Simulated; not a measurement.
Computed with an electronic-structure code on PBE0-D4/def2-TZVP structures; ΔE is electronic, products minus reactants. CBS: MP2 limit from def2 TZ/QZ plus the TZ coupled-cluster correction, frozen cores. DFT in def2-TZVPP. B3LYP here is the variant with VWN-RPA as its local correlation; programs differ in this. For Ge outer-core shells are correlated without core-valence functions, which leaves a few kJ/mol of doubt a bond. Scalar relativity is left out up to krypton. Each species was taken in one conformer, which may not be the lowest.

Reaction (redistribution): `[SiH3][GeH2][SH]` + `OB(O)OC[SiH3]` → `[SiH3][CH2][GeH2][SH]` + `OB(O)O[SiH3]`

CCSD(T)/CBS gives -2.06 eV.

(1) Another level gave -2.12 eV. Which?
A. CCSD/def2-TZVPP
B. B3LYP/def2-TZVPP
C. HF/def2-TZVPP
D. MP2/def2-TZVPP

Largest T1 diagnostic among the species: 0.012.

Answers

(1) C. HF/def2-TZVPP -2.12, B3LYP -1.87, CCSD/def2-TZVPP -2.06, MP2/def2-TZVPP -2.20 eV.

The D4 term adds −0.06 eV with B3LYP and −0.03 eV with PBE0; it sums over pairs of atoms, weighted by their polarisabilities, and B3LYP, whose exchange is more repulsive, gets the larger term. From PBE to PBE0 (25 % exact exchange), in def2-TZVPP and without D4, ΔE moves by −0.12 eV.

CCSD(T)/CBS has its own doubt, a few kJ/mol and more with outer-core shells, so smaller differences from it don't rank the levels.

Wall times of runs on species here (9 to 13 atoms): PBE0-D4/def2-TZVPP single point (4 runs), 1.8 to 4.4 s each on 2 to 4 threads, plus one NVIDIA H100 GPU for one of the runs; PBE0-D4/def2-TZVP vibrational analysis (2 runs), 1.9 to 2.8 min each on 2 to 4 threads. They ran on various AMD EPYC, Arm Neoverse and Intel Xeon processors. The hosts and some GPUs were shared, and the program was a development build.
